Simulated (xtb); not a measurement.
All values below come from GFN2-xTB in xtb 6.7.1.

```
xtb start.xyz --ohess tight --gfn 2 --chrg 0 --uhf 0 --iterations 400

# start.xyz
11

N      0.757508    -0.524427     1.548067
C      0.387412    -0.080291     0.425279
N      1.152466     0.121143    -0.685277
C     -1.078905     0.249945     0.227425
O     -1.505560     0.109141    -1.108184
H      1.756478    -0.700548     1.625737
H      0.741774     0.606902    -1.465648
H      2.155384     0.094587    -0.618778
H     -1.232672     1.303834     0.479674
H     -1.673331    -0.356888     0.918144
H     -1.460556    -0.823397    -1.346438
```

Output:

```
[...]

         :::::::::::::::::::::::::::::::::::::::::::::::::::::
         ::                     SUMMARY                     ::
         :::::::::::::::::::::::::::::::::::::::::::::::::::::
         :: total energy             -17.220465818624 Eh    ::
         :: gradient norm              0.000224089377 Eh/a0 ::
         :: HOMO-LUMO gap              4.780071472836 eV    ::
         ::.................................................::
         :: SCC energy               -17.413665221413 Eh    ::
         :: -> isotropic ES            0.047486028481 Eh    ::
         :: -> anisotropic ES          0.003865408945 Eh    ::
         :: -> anisotropic XC          0.007933532144 Eh    ::
         :: -> dispersion             -0.005177830764 Eh    ::
         :: repulsion energy           0.193199402789 Eh    ::
         :: add. restraining           0.000000000000 Eh    ::
         :: total charge              -0.000000000000 e     ::
         :::::::::::::::::::::::::::::::::::::::::::::::::::::

           -------------------------------------------------
          |                Numerical Hessian                |
           -------------------------------------------------
step length          :   0.00500
SCC accuracy         :   0.30000
Hessian scale factor :   1.00000
frozen atoms in %    :   0.00000    0
RMS gradient         :   0.00022
estimated CPU  time      0.01 min
estimated wall time      0.01 min

writing file <hessian>.

 projected vibrational frequencies (cm⁻¹)
eigval :       -0.00    -0.00     0.00     0.00     0.00     0.00
eigval :       66.14   255.89   299.49   377.65   446.35   469.25
eigval :      507.10   582.16   820.55   877.77   946.63  1013.11
eigval :     1091.20  1137.54  1155.24  1281.14  1323.58  1344.60
eigval :     1451.61  1465.06  1739.69  2939.03  2960.47  3345.79
eigval :     3455.68  3526.80  3550.83
           -------------------------------------------------
          |                Property Printout                |
           -------------------------------------------------

    * Orbital Energies and Occupations

         #    Occupation            Energy/Eh            Energy/eV
      -------------------------------------------------------------
         1        2.0000           -0.6977287             -18.9862
       ...           ...                  ...                  ...
         3        2.0000           -0.6285696             -17.1042
         4        2.0000           -0.6182923             -16.8246
         5        2.0000           -0.5842020             -15.8969
         6        2.0000           -0.5669673             -15.4280
         7        2.0000           -0.5498994             -14.9635
         8        2.0000           -0.5341496             -14.5350
         9        2.0000           -0.5139162             -13.9844
        10        2.0000           -0.4998176             -13.6007
        11        2.0000           -0.4814580             -13.1011
        12        2.0000           -0.4494270             -12.2295
        13        2.0000           -0.4229825             -11.5099
        14        2.0000           -0.3890459             -10.5865
        15        2.0000           -0.3709743             -10.0947 (HOMO)
        16                         -0.1953099              -5.3147 (LUMO)
        17                          0.0136716               0.3720
        18                          0.0528474               1.4381
        19                          0.1030856               2.8051
        20                          0.1571021               4.2750
        21                          0.1630316               4.4363
        22                          0.1842274               5.0131
        23                          0.2278247               6.1994
        24                          0.2416211               6.5748
        25                          0.3499686               9.5231
        26                          0.6203080              16.8794
      -------------------------------------------------------------
                  HL-Gap            0.1756644 Eh            4.7801 eV
             Fermi-level           -0.2831421 Eh           -7.7047 eV

     #   Z          covCN         q      C6AA      α(0)
     1   7 N        1.782    -0.395    31.162     8.267
     2   6 C        2.796     0.165    24.428     8.097
     3   7 N        2.640    -0.279    27.204     7.746
     4   6 C        3.686     0.062    19.730     6.359
     5   8 O        1.655    -0.437    21.578     6.271
     6   1 H        0.860     0.129     1.550     1.950
     7   1 H        0.860     0.183     1.198     1.715
     8   1 H        0.860     0.165     1.303     1.788
     9   1 H        0.924     0.064     2.158     2.297
    10   1 H        0.924     0.051     2.311     2.378
    11   1 H        0.805     0.292     0.747     1.357

 Mol. C6AA /au·bohr⁶  :       1029.825708
 Mol. C8AA /au·bohr⁸  :      21682.328435
 Mol. α(0) /au        :         48.224832

Wiberg/Mayer (AO) data.
largest (>0.10) Wiberg bond orders for each atom

 ---------------------------------------------------------------------------
     #   Z sym  total        # sym  WBO       # sym  WBO       # sym  WBO
 ---------------------------------------------------------------------------
     1   7 N    2.975 --     2 C    1.763     6 H    0.951     3 N    0.198
     2   6 C    3.968 --     1 N    1.763     3 N    1.200     4 C    0.973
     3   7 N    3.321 --     2 C    1.200     8 H    0.951     7 H    0.943
                             1 N    0.198
     4   6 C    3.954 --     5 O    1.001     2 C    0.973    10 H    0.965
                             9 H    0.956
     5   8 O    1.969 --     4 C    1.001    11 H    0.902
     6   1 H    0.983 --     1 N    0.951
     7   1 H    0.967 --     3 N    0.943
     8   1 H    0.973 --     3 N    0.951
     9   1 H    0.996 --     4 C    0.956
    10   1 H    0.997 --     4 C    0.965
    11   1 H    0.915 --     5 O    0.902
 ---------------------------------------------------------------------------

Topologies differ in total number of bonds
Writing topology from bond orders to xtbtopo.mol

molecular dipole:
                 x           y           z       tot (Debye)
 q only:        0.311      -0.022      -0.617
   full:        0.657      -0.003      -0.916       2.866
molecular quadrupole (traceless):
                xx          xy          yy          xz          yz          zz
 q only:        2.034       2.160       0.396      -2.950       2.255      -2.430
  q+dip:        4.533       2.913       1.108      -3.512       2.805      -5.642
Molecule has no symmetry elements
It seems to be the C1 point group
   full:        4.212       2.989       1.310      -3.171       3.266      -5.522

           -------------------------------------------------
          |                Geometry Summary                 |
           -------------------------------------------------

      molecular mass/u    :       74.0819276
   center of mass at/Å    :       -0.0722391      -0.0234782       0.0240746
  moments of inertia/u·Å² :        0.5424911E+02   0.1229487E+03   0.1673179E+03
rotational constants/cm⁻¹ :        0.3107449E+00   0.1371111E+00   0.1007521E+00

 * 8 selected distances

     #   Z          #   Z                                           value/Å
     1   7 N        2   6 C                                       1.2628860
     2   6 C        3   7 N                                       1.3635315
     4   6 C        5   8 O                                       1.4091529 (max)
     3   7 N        7   1 H                                       1.0067814
     3   7 N        8   1 H                                       1.0054711
     4   6 C        9   1 H                                       1.0945118
     4   6 C       10   1 H                                       1.0948431
     5   8 O       11   1 H                                       0.9635443 (min)

 * 5 distinct bonds (by element types)

   Z      Z             #   av. dist./Å        max./Å        min./Å
   1 H    6 C           2     1.0946775     1.0948431     1.0945118
   1 H    7 N           2     1.0061262     1.0067814     1.0054711
   6 C    7 N           2     1.3132088     1.3635315     1.2628860
   1 H    8 O           1     0.9635443     0.9635443     0.9635443
   6 C    8 O           1     1.4091529     1.4091529     1.4091529

           -------------------------------------------------
          |               Frequency Printout                |
           -------------------------------------------------
 projected vibrational frequencies (cm⁻¹)
eigval :       -0.00    -0.00     0.00     0.00     0.00     0.00
eigval :       66.14   255.89   299.49   377.65   446.35   469.25
eigval :      507.10   582.16   820.55   877.77   946.63  1013.11
eigval :     1091.20  1137.54  1155.24  1281.14  1323.58  1344.60
eigval :     1451.61  1465.06  1739.69  2939.03  2960.47  3345.79
eigval :     3455.68  3526.80  3550.83
 reduced masses (amu)
   1: 11.77   2: 12.91   3: 12.20   4: 13.22   5: 12.13   6: 12.05   7:  9.86   8: 11.61
   9:  4.38  10:  2.42  11: 10.25  12:  6.03  13:  3.92  14: 10.74  15:  4.17  16:  9.20
  17:  5.17  18:  4.75  19: 11.82  20:  2.09  21:  7.10  22:  3.54  23:  3.82  24:  7.81
  25:  2.15  26:  4.00  27: 12.34  28:  1.88  29:  1.57  30:  1.86  31:  1.45  32:  2.16
  33:  1.88
 IR intensities (km·mol⁻¹)
   1:  2.54   2:  0.59   3:  0.58   4:  0.19   5:  1.25   6:  3.38   7:  3.12   8:  1.65
   9:209.74  10:196.59  11:  3.32  12: 60.98  13:  8.65  14:  4.40  15: 84.68  16: 31.14
  17:  5.71  18: 78.71  19: 52.16  20: 14.29  21: 10.30  22:  7.94  23: 33.25  24:181.12
  25: 25.90  26: 77.18  27:387.13  28: 34.23  29: 18.05  30: 36.50  31: 12.39  32:  2.71
  33: 11.18
 Raman intensities (Ä⁴*amu⁻¹)
   1:  0.00   2:  0.00   3:  0.00   4:  0.00   5:  0.00   6:  0.00   7:  0.00   8:  0.00
   9:  0.00  10:  0.00  11:  0.00  12:  0.00  13:  0.00  14:  0.00  15:  0.00  16:  0.00
  17:  0.00  18:  0.00  19:  0.00  20:  0.00  21:  0.00  22:  0.00  23:  0.00  24:  0.00
  25:  0.00  26:  0.00  27:  0.00  28:  0.00  29:  0.00  30:  0.00  31:  0.00  32:  0.00
  33:  0.00
 output can be read by thermo (or use thermo option).
 writing <g98.out> molden fake output.
 recommended (thermochemical) frequency scaling factor: 1.0
           -------------------------------------------------
          |             Thermodynamic Functions             |
           -------------------------------------------------

c1  symmetry found (for desy threshold:  0.10E+00) used in thermo

          ...................................................
          :                      SETUP                      :
          :.................................................:
          :  # frequencies                          27      :
          :  # imaginary freq.                       0      :
          :  linear?                             false      :
          :  only rotor calc.                    false      :
          :  symmetry                               c1      :
          :  rotational number                       1      :
          :  scaling factor                  1.0000000      :
          :  rotor cutoff                   50.0000000 cm⁻¹ :
          :  imag. cutoff                  -20.0000000 cm⁻¹ :
          :.................................................:

    mode    ω/cm⁻¹     T·S(HO)/kcal·mol⁻¹    T·S(FR)/kcal·mol⁻¹   T·S(vib)
   ------------------------------------------------------------------------
       1     66.14    -1.27165 ( 75.38%)    -0.97303 ( 24.62%)    -1.19812
       2    255.89    -0.50377 ( 99.85%)    -0.57270 (  0.15%)    -0.50387
       3    299.49    -0.42330 ( 99.92%)    -0.52612 (  0.08%)    -0.42338
   ------------------------------------------------------------------------

   temp. (K)  partition function   enthalpy   heat capacity  entropy
                                   cal/mol     cal/K/mol   cal/K/mol   J/K/mol
 298.15  VIB   12.7                 2045.818     15.017     11.672
         ROT  0.807E+05              888.752      2.981     25.434
         INT  0.103E+07             2934.571     17.998     37.106
         TR   0.617E+27             1481.254      4.968     38.806
         TOT                        4415.8245    22.9657    75.9120   317.6156

       T/K    H(0)-H(T)+PV         H(T)/Eh          T*S/Eh         G(T)/Eh
   ------------------------------------------------------------------------
    298.15    0.703706E-02    0.945878E-01    0.360682E-01    0.585196E-01
   ------------------------------------------------------------------------

         :::::::::::::::::::::::::::::::::::::::::::::::::::::
         ::                  THERMODYNAMIC                  ::
         :::::::::::::::::::::::::::::::::::::::::::::::::::::
         :: total free energy         -17.161946195259 Eh   ::
         ::.................................................::
         :: total energy              -17.220465818624 Eh   ::
         :: zero point energy           0.087550777742 Eh   ::
         :: G(RRHO) w/o ZPVE           -0.029031154377 Eh   ::
         :: G(RRHO) contrib.            0.058519623365 Eh   ::
         :::::::::::::::::::::::::::::::::::::::::::::::::::::

optimized geometry written to: xtbopt.xyz

           -------------------------------------------------
          | TOTAL ENERGY              -17.220465818624 Eh   |
          | TOTAL ENTHALPY            -17.125877976595 Eh   |
          | TOTAL FREE ENERGY         -17.161946195259 Eh   |
          | GRADIENT NORM               0.000224089578 Eh/α |
          | HOMO-LUMO GAP               4.780071625428 eV   |
           -------------------------------------------------

------------------------------------------------------------------------
```

Cost: about 0.4 core-seconds (a rough figure).
